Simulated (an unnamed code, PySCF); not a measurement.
C$_{2}$H$_{7}$NSn, singlet, at a GFN2-xTB geometry (such geometries of metal compounds can be far from the true shape) (all electrons, no relativity), with bond 9-5 at 1.4 times its length. Base run: CASSCF(4,6)/STO-3G run with PySCF.

Input for PySCF:
```python
from pyscf import gto, scf, mcscf
import numpy

mol = gto.Mole()
mol.atom = '''
    Sn   -0.69995400    0.17522144    0.50620844
    H    -1.47239860    1.15721175   -0.79714178
    N     0.92315815   -0.23674151   -0.65430261
    C     1.99762173   -1.05422795   -0.13628530
    C     1.21483476    0.17350425   -2.00625436
    H     2.13360232   -1.95092514   -0.74973664
    H     2.94157376   -0.49940191   -0.13496054
    H     1.78024052   -1.36644820    0.88657938
    H     2.51409304    0.98441345   -2.05675967
    H     1.33513059   -0.69839277   -2.65693401
    H     0.39982917    0.78569193   -2.38054248
'''
mol.basis = 'sto-3g'
mol.verbose = 3
mol.build()

mf = scf.RHF(mol)
mf.kernel()
mc = mcscf.CASSCF(mf, 6, 4)
mc.fix_spin_(ss=0.0)
mc.kernel()
occ = numpy.linalg.eigvalsh(mc.fcisolver.make_rdm1(mc.ci, mc.ncas, mc.nelecas))[::-1]
ss = mc.fcisolver.spin_square(mc.ci, mc.ncas, mc.nelecas)[0]
print('natural occupations', occ.round(4), ' <S^2>', round(ss, 4))
```

Programs used: unnamed code, PySCF; a row that names a program was run with it.

The base run was repeated with changes; each row names its change, and settings that it needs were set with it.

```csv
change,ΔE vs base (mEh),natural occupations,<S^2> of the state
base,0.000,1.95 1.91 0.09 0.04 0.01 0.00,0.00
correction = SC-NEVPT2,-166.2,1.95 1.91 0.09 0.04 0.01 0.00,0.00
"code = unnamed; correction = SC-NEVPT2, all electrons",-167.3,-,-
fix_spin_ = off,0.000,1.95 1.91 0.09 0.04 0.01 0.00,0.00
"active space = 2 electrons, 2 orbitals",44.193,1.96 0.04,0.00
solver = newton,0.000,1.95 1.91 0.09 0.04 0.01 0.00,0.00
conv_tol = 1e-5,0.000,1.95 1.91 0.09 0.04 0.01 0.00,0.00
"active space = 6 electrons, 4 orbitals",40.642,2.00 1.99 1.96 0.05,0.00
code = unnamed,-4.274,-,-
start = MP2 natural orbitals,-2.798,1.98 1.92 0.08 0.02 0.00 0.00,0.00
state_average = 2 states,3.711,-,-
```

Active orbitals are taken around the Fermi level unless the row says otherwise; CASSCF can end in different local minima, and two programs can end on different orbitals. State-averaged rows give the lowest state.

The unnamed code warned in this series: other orbitals give a lower active-space energy.
